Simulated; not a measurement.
Question: The mean radii <r> (bohr) of the occupied orbitals of an atom or ion are listed with their occupations. Method: scalar-relativistic Kohn-Sham, XLYP, spin-unpolarised, spherical densities, finite nucleus; Fermi nuclear charge, rms radius of each element as measured or else 0.836 A^(1/3) + 0.57 fm; computed with a radial shooting solver on a logarithmic mesh with Libxc functionals.

| orbital | occ. | <r> |
|---|---|---|
| 1s | 2 | 0.01456 |
| 2s | 2 | 0.06120 |
| 2p | 6 | 0.05639 |
| 3s | 2 | 0.1579 |
| 3p | 6 | 0.1611 |
| 3d | 10 | 0.1463 |
| 4s | 2 | 0.3439 |
| 4p | 6 | 0.3687 |
| 4d | 10 | 0.3843 |
| 4f | 14 | 0.3877 |
| 5s | 2 | 0.7316 |
| 5p | 6 | 0.8255 |
| 5d | 10 | 0.9959 |
| 6s | 2 | 1.672 |
| 6p | 6 | 2.087 |
| 7s | 1 | 4.303 |

Name the element and its charge.

Answer: Z = 88, radium, charge +1: Ra+ in [Rn] 7s1. The 1s radius gives Z: for a bare nucleus <r> = (2 gamma + 1)/(2Z) with gamma = sqrt(1 - (Z/c)^2), 0.01439 bohr for Z = 88, and screening makes it slightly larger (0.01456 here). The occupations add up to 87, and the charge is Z minus that.

Run time: the calculation behind this took 0.15 s of wall time on one thread (processor not recorded).
